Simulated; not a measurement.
Reactions of C$_{2}$H$_{8}$AlBO (`[BH2][AlH][CH2]OC`).

Computed with an electronic-structure code on PBE0-D4/def2-TZVP structures; ΔE is electronic, products minus reactants. CCSD(T)/CBS adds triple-zeta CCSD(T) − MP2 to the extrapolated MP2 energy (def2 sets, frozen cores). This one scheme is used for every species. DFT in def2-TZVPP. Triplets are unrestricted, without spin–orbit coupling. Each species was taken in one conformer, which may not be the lowest.

```csv
reaction,r2SCAN-D4 (kcal/mol),ωB97X-V (kcal/mol),B2PLYP (kcal/mol)
`[BH2][AlH][CH2]OC` + `C[SiH2]BO` → `B[SiH2]BO` + `CO[CH2][AlH][CH3]`,-3.4,-5.1,-5.6
`[BH2][AlH][CH2]OC` → `CO[B](C)[AlH2]`,-57.1,-59.3,-60.6
`[BH2][AlH][CH2]OC` + `O[SiH3]` → `[BH2][AlH][O][SiH3]` + `COC`,-40.9,-45.5,-47.1
`[BH2][AlH][CH2]OC` + `[CH3][Al]([CH3])[NH2]` → `B[NH][Al]([CH3])[CH3]` + `CO[CH2][AlH2]`,-36.6,-40.8,-42.0
`[BH2][AlH][CH2]OC` + H–F → `CO[CH2][AlH][F]` + BH₃,-49.0,-53.1,-55.3
`[BH2][AlH][CH2]OC` → `[BH2][AlH][O]C` + `[CH2]` (triplet),55.6,59.5,53.0
`[BH2][AlH][CH2]OC` + `SBS` → `BSBS` + `CO[CH2][AlH2]`,-23.5,-27.2,-28.6
`[BH2][AlH][CH2]OC` + CH₃OH → `[BH2][AlH][O]C` + `COC`,-34.8,-39.0,-40.6
`[BH2][AlH][CH2]OC` + `CB(O)O` → `BB(C)O` + `CO[CH2][AlH][OH]`,-2.3,-5.9,-6.5
`[BH2][AlH][CH2]OC` + H₂ → `[BH2][AlH][CH3]` + CH₃OH,-25.0,-29.1,-30.7
```

**Question.** Give the CCSD(T)/CBS values in the same order. (Estimate.)

**Answer.** The program gave: -5.2, -60.0, -45.6, -40.3, -52.2, 55.9, -27.7, -38.7, -5.8, -30.1 kcal/mol.

Largest T1 diagnostic: 0.016, for `B[SiH2]BO`.

Wall times of runs on species here (2 to 14 atoms): PBE0-D4/def2-TZVPP single point (24 runs), 0.05 to 4.2 s each; wB97X-V/def2-TZVPP single point (24 runs), 0.15 to 12 s each; PBE0-D4/def2-TZVP relaxation (24 runs), 0.15 to 86 s each; PBE0-D4/def2-TZVP vibrational analysis (21 runs), 0.15 s to 3.9 min each. They ran on 2 to 4 threads of various AMD EPYC, Arm Neoverse and Intel Xeon processors (where recorded). Some hosts were shared, so the times are rough. The program was a development build.
